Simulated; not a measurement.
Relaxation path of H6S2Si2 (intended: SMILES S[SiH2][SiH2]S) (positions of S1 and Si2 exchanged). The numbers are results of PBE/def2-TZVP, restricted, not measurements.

```xyz
10

S      0.8501    -0.5228     0.7402
Si     2.4649     0.4421    -0.2929
Si    -0.9497    -0.5714    -0.5804
S     -1.5082     1.4360    -1.0946
H      1.7416     1.6437    -0.4078
H      0.5347     0.2269     1.9651
H      1.2397    -1.8972     1.0880
H     -2.0597    -1.2234     0.1298
H     -0.6368    -1.3228    -1.8048
H     -1.6766     1.7890     0.2572
```
Charge 0, spin multiplicity 1.

Energy above the end point at the optimiser's evaluations (trial steps that it rejected included):

```json
[
 {"evaluation": "1", "kcal/mol": "95.87"},
 {"evaluation": "12", "kcal/mol": "64.93"},
 {"evaluation": "23", "kcal/mol": "64.18"},
 {"evaluation": "35", "kcal/mol": "20.05"},
 {"evaluation": "46", "kcal/mol": "19.50"},
 {"evaluation": "57", "kcal/mol": "2.21"},
 {"evaluation": "68", "kcal/mol": "0.03"},
 {"evaluation": "79", "kcal/mol": "0.02"},
 {"evaluation": "90", "kcal/mol": "0.01"},
 {"evaluation": "102", "kcal/mol": "0.00"},
 {"evaluation": "113", "kcal/mol": "0.00"},
 {"evaluation": "124", "kcal/mol": "0.00"}
]
```

Distances along the way (Å):

```
evaluation  S4–H10  S1–H5  Si2–Si3  Si2–H6
----------  ------  -----  -------  ------
1             1.41   2.61     3.57    2.98
25            1.40   2.59     3.95    3.85
50            3.28   2.58     4.05    5.94
74            3.28   2.68     2.78    6.29
99            3.25   2.68     2.78    6.21
124           3.21   2.68     2.78    6.13
```

Outcome: it ends as a complex of H4S2Si2 + H2 (closest contact S4···H10 3.2 Å); very flat minimum (lowest mode 8 cm⁻¹; its symmetry is not resolved) (C1). On the way the run lingered on a plateau 65.0 kcal/mol above its end. Distances between the pieces and their soft modes are only loosely converged. Another start of this set ends 43.6 kcal/mol lower at this level (the intended structure, SMILES S[SiH2][SiH2]S; C1).
